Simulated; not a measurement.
A nudged elastic band was laid between two geometries of CH6OSi + H2O (12 atoms, charge 0, multiplicity 1).

Level of theory: RKS PBE-D4/def2-SVP.

| Property | Result |
| --- | --- |
| movable images | 5 |
| climbing image | yes |
| spring | 5.0 eV/Å² |
| optimiser | quadratic models (default) |
| start path | through a guess of the saddle point |
| force threshold | 0.05 eV/Å |
| iteration limit | 60 |
| end points | relaxed |

First end point:

```xyz
12
Properties=species:S:1:pos:R:3
Si -0.489 0.100 -0.196
H 0.710 0.263 -1.104
O -0.430 -1.456 0.469
C 0.650 -1.874 1.269
H -1.783 0.108 -0.943
H -0.423 1.103 0.926
H 0.230 2.897 -1.228
O -0.678 2.574 -1.380
H 1.622 -1.862 0.718
H 0.780 -1.242 2.182
H 0.468 -2.916 1.605
H -0.657 2.305 -2.318
```

Last end point:

```xyz
12
Properties=species:S:1:pos:R:3
Si -1.426 0.355 0.107
H 2.537 1.378 -1.150
O -0.705 -1.150 0.221
C 0.573 -1.367 0.795
H -2.822 0.051 -0.346
H -1.362 1.077 1.421
H 1.774 1.441 -1.055
O -0.647 1.397 -0.962
H 1.393 -1.031 0.122
H 0.693 -0.838 1.769
H 0.699 -2.454 0.978
H -0.708 1.140 -1.899
```

Task: Which bonds break or form, and what moves?

Result: Bonds broken: Si1–H2, H7–O8. Bonds formed: Si1–O8, H2–H7. CH6OSi + H2O becomes CH6O2Si + H2.

Task: Give the energies along the band, and the barrier.

Result: It converged. The highest image is number 3 of 0 to 6, 1.17 eV above the first end and 1.89 eV above the last; the last end lies 0.72 eV below the first. Neighbouring images differ by up to 1.5 eV, so the band resolves the path poorly. A vibrational analysis at the climbing image gives one clearly imaginary mode, 1070i cm⁻¹: a first-order saddle point. The orbitals stay closed-shell, which can raise the energy where a bond breaks towards radicals; this wasn't checked here.

```csv
image,path coordinate (Å),energy (eV),Si1–H2 (Å),H7–O8 (Å),Si1–O8 (Å)
0,0.00,0.00,1.51,0.98,2.75
1,1.19,0.04,1.51,0.98,2.77
2,2.37,0.30,1.53,0.98,2.62
3,3.56,1.17,1.82,1.17,1.94
4,4.69,-0.36,2.70,1.91,1.70
5,5.82,-0.68,3.65,2.28,1.68
6,6.96,-0.72,4.28,2.42,1.68
```

Task: What is the geometry of the highest image?

Result: 
```xyz
12
Properties=species:S:1:pos:R:3
Si -0.802 0.586 0.004
H 0.994 0.819 -0.128
O -0.485 -1.049 0.285
C 0.683 -1.581 0.873
H -2.191 0.376 -0.544
H -0.889 1.496 1.194
H 0.621 1.397 -0.995
O -0.383 1.784 -1.463
H 1.604 -1.060 0.519
H 0.657 -1.499 1.984
H 0.759 -2.656 0.608
H -0.569 1.387 -2.338
```

The band took 23 iterations and roughly 6 core-minutes.

The run took 2.9 min on 2 threads of AMD EPYC 7R13 Processor (Zen 3), with other jobs on the host, peak memory 0.16 GiB.
